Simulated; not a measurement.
Species: the neptunium ion Np34+. Configuration: [Kr] 4d10 4f13 (the NIST ground configuration). Method: non-relativistic Kohn-Sham, LB94 model potential, spin-polarised, spherical densities, point nucleus; open shells are filled with parallel spins first (spin-orbit coupling, left out, can overturn this in heavy ions); relativity is left out, which matters for an element this heavy; computed with a radial shooting solver on a logarithmic mesh with Libxc functionals.

Radial electron density D(r) = 4 pi r^2 rho(r):

```
   r/bohr * D(r) (the largest magnitude, 172, reaches the edge; | marks zero)
 0.001598 |   *
 0.002048 |      *
 0.002603 |         *
 0.003309 |             *
  0.00424 |                  *
  0.00539 |                        *
 0.006853 |                              *
 0.008781 |                                   *
  0.01116 |                                     *
  0.01419 |                                     *
  0.01819 |                                   *
  0.02312 |                                   *
  0.02939 |                                        *
  0.03766 |                                                *
  0.04788 |                                                      *
  0.06086 |                                                    *
  0.07799 |                                              *
  0.09915 |                                                *
    0.126 |                                                    *
   0.1602 |                                             *
   0.2053 |                                  *
    0.261 |                                  *
   0.3318 |                                   *
   0.4252 |                     *
   0.5406 |       *
   0.6872 |*
   0.8806 *
    1.119 *
```

D(r) has 4 maxima, at r = 0.0122, 0.0502, 0.126, 0.301 bohr, and minima at 0.0208, 0.0838, 0.228 bohr, inside which lie 1.92, 11.50, 31.59 electrons.

Run time: the calculation behind this took 0.34 s on one thread (processor not recorded).
